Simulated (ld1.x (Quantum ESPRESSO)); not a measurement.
Results of a calculation; reference values are marked as such.
**Pseudopotentials across the periodic table**

Generated with ld1.x 7.5 (TM, RRKJ, ultrasoft, PAW), atompaw 4.2 or ONCVPSP 4.0.1. The cutoff is in Ry: for ld1.x and atompaw files where the sum of valence levels is converged to 10 mRy in a Bessel basis, for ONCV files where the hardest occupied wave has 1 mHa per electron of residual kinetic energy. The error is the largest all-electron minus pseudo excitation energy over each file’s own four to seven test configurations (ionisations up to +4, promotions, holes and added fractions of an electron), all of which were solved. The labels leave out finer settings (local radius, basis sizes, second energies), which also bear on the numbers. Spin-polarised tests are not counted. The rows are a selection from randomly drawn settings: files with unsolved tests, undetermined cutoffs or missed reference levels are left out.

A true bound ghost makes a file unfit for plane-wave use even where its test errors are small: the radial tests pick states by their node count and pass the ghost by.

```csv
element,potential,cutoff (Ry),largest error (meV),bound ghosts
O,"TM, PBE, scalar-relativistic, rc 0.80/2.80/2.00 (spd), local p, core correction yes, reference 2s2 2p4",80,+15548,none
Se,"TM, PBE, scalar-relativistic, rc 1.55/1.15/1.25 (spd), local d, core correction no, reference 4s2 4p1",90,+321,s
Br,"ultrasoft, PBE, scalar-relativistic, rc 1.55/1.60/0.95 (spd), local smoothed, core correction no, reference 3d10 4s1.75 4p5.25",180,-142,s
I,"TM, PBE, scalar-relativistic, rc 1.35/1.45/1.10 (spd), local s, core correction no, reference 5s2 5p5",120,-68,p
Rn,"TM, LDA (PZ), scalar-relativistic, rc 1.25/1.50/1.00 (spd), local d, core correction no, reference 5d10 6s2 6p5.75",180,-1011,"s, p"
```

Fill in the row for In: TM, PBE, scalar-relativistic, rc 2.00/1.95/1.40 (spd), local d, core correction yes, reference 4d10 5s2 5p1.

cutoff 90 Ry, largest error -164 meV, bound ghosts: s, p.

Fill in the row for Br: TM, LDA (PZ), fully relativistic, rc 1.50/1.50 (sp), local s, core correction yes, reference 4s2 4p2.

cutoff 50 Ry, largest error +15 meV, bound ghosts: none.

Fill in the row for Br: TM, PBEsol, scalar-relativistic, rc 1.20/1.55 (sp), local s, core correction yes, reference 4s2 4p4.5.

cutoff 55 Ry, largest error -107 meV, bound ghosts: p.

Cost: 8 timed runs behind this took 0.68 to 2.7 s of wall time each (median 1.2 s), on one thread (processor not recorded).
